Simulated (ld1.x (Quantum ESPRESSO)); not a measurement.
Before and after: TM potential for astatine

- Element: At (Z = 85)
- Generator: ld1.x (Quantum ESPRESSO) 7.5
- Type: norm-conserving Troullier–Martins (Kleinman–Bylander form)
- Functional: LDA (PZ)
- Relativity: scalar-relativistic
- Frozen core: [Kr] 4d10 4f14 5s2
- Valence charge: 23
- Reference configuration: 5p6 5d10 6s1.75 6p5.25
- Partial waves: 6s (bound): rc 1.85 bohr; 5p (bound): rc 1.40 bohr; 5d (bound): rc 1.50 bohr
- Local potential: the d channel
- Core correction: none

Occupied shells without a wave of their own: 6p. They enter only through the test configuration that unscreens the potential.

Change: functional PBE.

Cutoffs: the cutoffs (Ry, on a coarse ladder) from which the occupation-weighted sum of valence levels, in a spherical-Bessel basis at the reference potential, stays within 10 and 1 mRy of its value at 400 Ry; they do not see the model core or the augmentation charge, which bear on the density cutoff. Errors are all-electron minus pseudo energies relative to the spin-unpolarised reference configuration.

Problem. Predict the effect on cutoff, ghosts and configuration errors.

Solution. The potential gets neither clearly harder nor softer (80 Ry and 140 Ry → 80 Ry and 140 Ry); both files keep a bound ghost (s); the number of tests with a reliable result goes from 9 to 7; of the 7 tests that both files solve, the error grows in 3 and shrinks in 0 by more than 15 % and 0.3 meV (median size 20.5 → 23.3 meV).

```csv
quantity,base,changed
"cutoff, loose",80 Ry,80 Ry
"cutoff, tight",140 Ry,140 Ry
bound ghosts,s,s
"error for 5p6 5d10 6s2 6p5, meV [ΔE -3.21 → -3.19 eV]",+4.7,+4.9
"error for 5p6 5d10 6s2 6p4, meV [ΔE 7.48 → 7.30 eV]",+20,+23
"error for 5p6 5d10 6s2 6p3, meV [ΔE 26.44 → 26.00 eV]",+39,+46
"error for 5p6 5d9 6s2 6p6, meV [ΔE 31.49 → 31.56 eV]",-46,-57
"error for 5p6 5d10 6s1 6p5, meV [ΔE 21.12 → 20.84 eV]",-1.9,-2.4
"error for 5p6 5d10 6s1 6p6, meV [ΔE 9.77 → 9.68 eV]",-21,-23
"error for 5p6 5d10 6s2 6p5.3, meV [ΔE -4.94 → -4.86 eV]",+0.6,+0.3
s: phases at 1.99 bohr within 0.05 rad from the reference energy up to (Ry; the scan ends near 5),4.0,4.0
p: phases at 1.99 bohr within 0.05 rad from the reference energy up to (Ry; the scan ends near 5),to the end of the scan,to the end of the scan
d: phases at 1.99 bohr within 0.05 rad from the reference energy up to (Ry; the scan ends near 5),2.4,2.4
```

 A true bound ghost makes a file unfit for plane-wave use even where its test errors are small: the radial tests pick states by their node count and pass the ghost by.

Run times: of two timed runs behind this, the shorter took 7.7 s of wall time and the longer 8.1 s, on one thread (processor not recorded).
